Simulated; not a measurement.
Values are calculated unless marked as measured or tabulated.
Task: All-electron atom: neutral copernicium in [Hg] 5f14 6p5 6d10 7s2 7p1 (a chosen configuration; the ground configuration is not known). Code: a radial shooting solver on a logarithmic mesh with Libxc functionals. Model: Dirac Kohn-Sham, exchange-only LDA, spin-unpolarised, spherical densities, point nucleus; open shells fill j = l - 1/2 first. Some entries of the table are withheld. Estimate them.

orbital  occ.  eigenvalue (hartree)  r(max) (bohr)
1s1/2       2             -7086.091       0.005193
2s1/2       2             -1440.156        0.03438
2p1/2       2             -1394.532        0.02250
2p3/2       4             -994.1202        0.03459
3s1/2       2             -385.2621        0.09926
3p1/2       2             -365.1625        0.09055
3p3/2       4             -268.3205         0.1140
3d3/2       4             -240.2798            (1)
3d5/2       6             -223.8449            (2)
4s1/2       2             -109.8167         0.2201
4p1/2       2             -100.4114         0.2150
4p3/2       4             -72.83262         0.2580
4d3/2       4             -59.21850         0.2439
4d5/2       6             -54.79890         0.2549
4f5/2       6             -36.91630         0.2081
4f7/2       8             -35.61670         0.2128
5s1/2       2             -28.43591         0.4386
5p1/2       2             -24.32121         0.4436
5p3/2       4             -16.39925         0.5247
5d3/2       4             -10.70586            (3)
5d5/2       6              -9.59465            (4)
6s1/2       2              -5.14686         0.8701
6p1/2       2              -3.68682         0.9158
5f5/2       6              -2.89115         0.6086
5f7/2       8              -2.65830         0.6212
6p3/2       3              -2.03362          1.110
6d3/2       4              -0.44524          1.329
7s1/2       2              -0.37764          2.021
6d5/2       6              -0.31781          1.413
7p1/2       1              -0.11088          2.460
7p3/2       0              -0.02022          3.675

Result: 
(1) 3d3/2 r(max) (bohr): 0.08611
(2) 3d5/2 r(max) (bohr): 0.09181
(3) 5d3/2 r(max) (bohr): 0.5422
(4) 5d5/2 r(max) (bohr): 0.5650

Timing: the calculation behind this took 0.32 s of wall time on one thread (processor not recorded).
